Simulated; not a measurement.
Species: CH3N, charge 0, singlet. CH3N (SMILES C=N).
B3LYP-D3(BJ)/def2-TZVP minimum from the program:
```
C
N 1 1.2631
H 2 1.0217 1 111.31
H 1 1.0903 2 118.89 3 -180.00
H 1 1.0949 4 116.21 2 -180.00
```

Wanted: enthalpy of formation at 298 K (by atomisation, with harmonic B3LYP-D3(BJ) thermal terms and the atoms' measured values of the G2/97 table; no spin-orbit terms), in kcal/mol. UHF or UKS for unpaired electrons; spin-orbit terms are left out. CBS(X,Y): correlation extrapolated as X^-3, Hartree-Fock from the larger set (Q,5: extrapolated as (X+1)exp(-9√X)). A bracket is a step between two methods taken in the basis named. The functionals are non-relativistic, so their misses hold any scalar relativity. Double hybrids freeze cores in their MP2 part. '+ core + X2C': CCSD(T) terms for core correlation (cc-pwCVTZ) and scalar relativity (cc-pVTZ-DK). Where a partner has so few electrons that a lower coupled-cluster level is exact, that level stands in.

Measured: 21.2 kcal/mol, 88.7 kJ/mol (Active Thermochemical Tables 1.112 (ions: stationary electron), as tabulated in the package chemicals); atomic spin-orbit terms, which the calculations lack, would raise the computed values.

What does PBE/def2-TZVPD give here, and how do the other levels compare?

PBE gives 9.1 kcal/mol, 12.1 kcal/mol below it. Errors of the others: r2SCAN/def2-TZVPD 4.0; B3LYP/def2-TZVPD -1.7; PBE0/def2-TZVPD 0.9; wB97M-V/def2-TZVPD -1.1; B2PLYP/def2-TZVPD 4.1; CCSD(T)/CBS(cc-pVQZ,cc-pV5Z) + core + X2C 0.3; CCSD(T)/CBS(cc-pVQZ,cc-pV5Z) + [CCSDT(Q) - CCSD(T)]/cc-pVTZ + [CCSDTQ - CCSDT(Q)]/cc-pVDZ + core + X2C 0.2 kcal/mol. Nearer than PBE: r2SCAN/def2-TZVPD, B3LYP/def2-TZVPD, PBE0/def2-TZVPD, wB97M-V/def2-TZVPD, B2PLYP/def2-TZVPD, CCSD(T)/CBS(cc-pVQZ,cc-pV5Z) + core + X2C, CCSD(T)/CBS(cc-pVQZ,cc-pV5Z) + [CCSDT(Q) - CCSD(T)]/cc-pVTZ + [CCSDTQ - CCSDT(Q)]/cc-pVDZ + core + X2C.
